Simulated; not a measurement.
Results of a calculation; reference values are marked as such.
Species: Pb4+. Configuration: [Kr] 4d10 4f14 5s2 5p5.75 5d10 5f0.25 (fractional occupations, a model configuration). Code: a radial shooting solver on a logarithmic mesh with Libxc functionals. Model: scalar-relativistic Kohn-Sham, XLYP, spin-polarised, spherical densities, finite nucleus; open shells are filled with parallel spins first (spin-orbit coupling, left out, can overturn this in heavy ions); Fermi nuclear charge, rms radius 5.5012 fm.

Local quantities along the radius. ELF = 1/(1 + alpha^2) is the electron localisation function; alpha = (tau - tau_W)/tau_unif compares the Pauli kinetic energy density with that of the uniform gas (summed over spins). tau is taken from the large components.

```
   r/bohr * ELF (the largest magnitude, 1, reaches the edge; | marks zero)
0.0009754 |                                                      *
 0.001322 |                                                      *
 0.001806 |                                                      *
 0.002448 |                                                      *
 0.003317 |                                                      *
 0.004532 |                                                      *
 0.006142 |                                                      *
 0.008391 |                                                    *
  0.01137 |                                                *
  0.01554 |                                *
  0.02105 |                  *
  0.02876 |                      *
  0.03898 |                                    *
  0.05283 |                                       *
  0.07218 |                         *
  0.09782 |                    *
   0.1336 |                                    *
   0.1811 |                                *
   0.2474 |               *
   0.3353 |                                   *
   0.4581 |                                   *
   0.6209 |                 *
   0.8415 |                            *
     1.15 |                                    *
    1.558 |                       *
    2.128 |     *
    2.885 *
    3.941 *
    5.341 *
    7.296 *
```

On this mesh the ELF has minima near r = 0.025, 0.084, 0.25, 0.62 bohr, which separate the shells, and maxima near 0.045 (0.74), 0.16 (0.71), 0.39 (0.72), 1.1 (0.68).

The run behind this took 0.43 s of wall time on one thread of Arm Neoverse N1. The host was shared with other jobs, which can slow a run.
